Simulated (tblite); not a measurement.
Compound: C₉H₁₃P.
Bonds: C1–C2 (triple), C2–C3, C3–P4, P4–C5, C5–C6, C6–C7 (triple), P4–C8, C8–C9, C8–C10. Hydrogens: H11 on C1; H12, H13 on C3; H14, H15 on C5; H16 on C7; H17 on C8; H18, H19, H20 on C9; H21, H22, H23 on C10.

Computed with GFN2-xTB (tblite), gas phase: L-BFGS steps from a force-field or distance-geometry start until the largest atomic force falls under 0.01 eV/Å.

Step 20: E = -769.2500 eV
```
atom  x, y, z in Å  |  force x, y, z in eV/Å
C1      3.5978    1.1370    1.3218   -0.002  -0.004  -0.001
C2      2.4108    1.0026    1.2405    0.006   0.026   0.003
C3      0.9834    0.8593    1.1047   -0.023  -0.018   0.018
P4      0.5286    0.6777   -0.7029    0.075   0.008  -0.029
C5      1.2422   -1.0409   -0.9496    0.007   0.030  -0.018
C6      0.7869   -2.0426   -0.0226   -0.008  -0.038  -0.003
C7      0.4188   -2.8862    0.7445    0.001   0.039  -0.013
C8     -1.2862    0.2549   -0.4817    0.031  -0.014   0.010
C9     -1.8326   -0.2833   -1.7992   -0.015   0.000  -0.019
C10    -2.0441    1.5158   -0.0806   -0.006   0.030  -0.004
H11     4.6344    1.2575    1.4183    0.027  -0.015  -0.002
H12     0.4936    1.7548    1.4963    0.005   0.023  -0.005
H13     0.6335   -0.0184    1.6567   -0.005  -0.045   0.023
H14     1.0154   -1.3476   -1.9752    0.013   0.002  -0.009
H15     2.3280   -0.9287   -0.8596    0.017   0.028  -0.001
H16     0.1161   -3.6414    1.4057   -0.033   0.010   0.025
H17    -1.3899   -0.5069    0.2989   -0.001  -0.051   0.030
H18    -1.6453    0.4294   -2.6001   -0.018   0.027  -0.035
H19    -1.3732   -1.2306   -2.0697    0.020  -0.032   0.043
H20    -2.9064   -0.4402   -1.7233   -0.045  -0.009  -0.013
H21    -1.8778    2.2988   -0.8176   -0.019   0.037  -0.032
H22    -1.7267    1.8912    0.8894    0.019  -0.025   0.028
H23    -3.1119    1.3148   -0.0294   -0.048  -0.008   0.003
```

Step 21: E = -769.2510 eV
```
atom  x, y, z in Å  |  force x, y, z in eV/Å
C1      3.5961    1.1329    1.3198   -0.002  -0.001   0.002
C2      2.4088    1.0025    1.2385    0.003   0.026   0.017
C3      0.9818    0.8583    1.1041   -0.033  -0.027  -0.007
P4      0.5300    0.6783   -0.7056    0.062   0.026  -0.008
C5      1.2472   -1.0392   -0.9522   -0.007   0.043  -0.009
C6      0.7870   -2.0373   -0.0246   -0.017  -0.085   0.022
C7      0.4148   -2.8781    0.7441    0.014   0.065  -0.035
C8     -1.2852    0.2554   -0.4824    0.034  -0.008   0.000
C9     -1.8319   -0.2851   -1.7993   -0.016  -0.007  -0.010
C10    -2.0438    1.5160   -0.0794   -0.010   0.016   0.002
H11     4.6323    1.2523    1.4177    0.044  -0.012  -0.004
H12     0.4893    1.7521    1.4977    0.017   0.001  -0.009
H13     0.6346   -0.0241    1.6512   -0.006  -0.022   0.025
H14     1.0231   -1.3466   -1.9781    0.018   0.003  -0.007
H15     2.3326   -0.9270   -0.8563    0.012   0.031  -0.011
H16     0.1093   -3.6297    1.4078   -0.037   0.003   0.029
H17    -1.3890   -0.5049    0.3005    0.005  -0.045   0.010
H18    -1.6441    0.4243   -2.6035   -0.027   0.024  -0.016
H19    -1.3736   -1.2340   -2.0674    0.024  -0.026   0.048
H20    -2.9054   -0.4428   -1.7207   -0.046   0.001  -0.024
H21    -1.8809    2.3030   -0.8131   -0.017   0.020  -0.037
H22    -1.7267    1.8888    0.8916    0.028  -0.023   0.031
H23    -3.1110    1.3118   -0.0249   -0.047  -0.003  -0.010
```

**Question.** Estimate the geometry and energy of step 22. (The exact step hangs on the optimiser's Hessian estimate; all steps are aligned on step 21, rigid shifts and turns removed.)

**Answer.** E = -769.2519 eV, largest force 0.092 eV/Å
```
atom  x, y, z in Å  |  force x, y, z in eV/Å
C1      3.5947    1.1295    1.3182    0.003   0.002   0.005
C2      2.4071    1.0030    1.2374    0.002   0.021   0.026
C3      0.9800    0.8571    1.1038   -0.020  -0.027  -0.021
P4      0.5324    0.6791   -0.7080    0.024   0.033   0.017
C5      1.2515   -1.0374   -0.9546   -0.012   0.034   0.003
C6      0.7874   -2.0338   -0.0269   -0.015  -0.088   0.022
C7      0.4114   -2.8709    0.7438    0.014   0.060  -0.030
C8     -1.2838    0.2558   -0.4830    0.020   0.002  -0.011
C9     -1.8317   -0.2868   -1.7997   -0.012  -0.010   0.004
C10    -2.0439    1.5166   -0.0784   -0.010  -0.004   0.006
H11     4.6311    1.2476    1.4170    0.042  -0.011  -0.007
H12     0.4861    1.7501    1.4986    0.021  -0.022  -0.013
H13     0.6359   -0.0294    1.6474   -0.007   0.005   0.021
H14     1.0299   -1.3457   -1.9808    0.024   0.008  -0.003
H15     2.3367   -0.9251   -0.8537    0.004   0.031  -0.019
H16     0.1028   -3.6194    1.4099   -0.036   0.006   0.023
H17    -1.3883   -0.5040    0.3018    0.016  -0.024  -0.020
H18    -1.6437    0.4204   -2.6068   -0.033   0.009   0.008
H19    -1.3736   -1.2372   -2.0644    0.019  -0.011   0.047
H20    -2.9055   -0.4450   -1.7191   -0.029   0.009  -0.031
H21    -1.8841    2.3070   -0.8098   -0.017  -0.007  -0.027
H22    -1.7261    1.8863    0.8939    0.027  -0.020   0.019
H23    -3.1110    1.3093   -0.0214   -0.026   0.005  -0.019
```

The energy changes by -0.0009 eV. The first-order estimate −F·Δx gives -0.0012 eV and the mean of the old and new forces, exact on a quadratic surface, -0.0009 eV. The step makes an angle of 77° with the force vector and moves no atom by more than 0.012 Å.
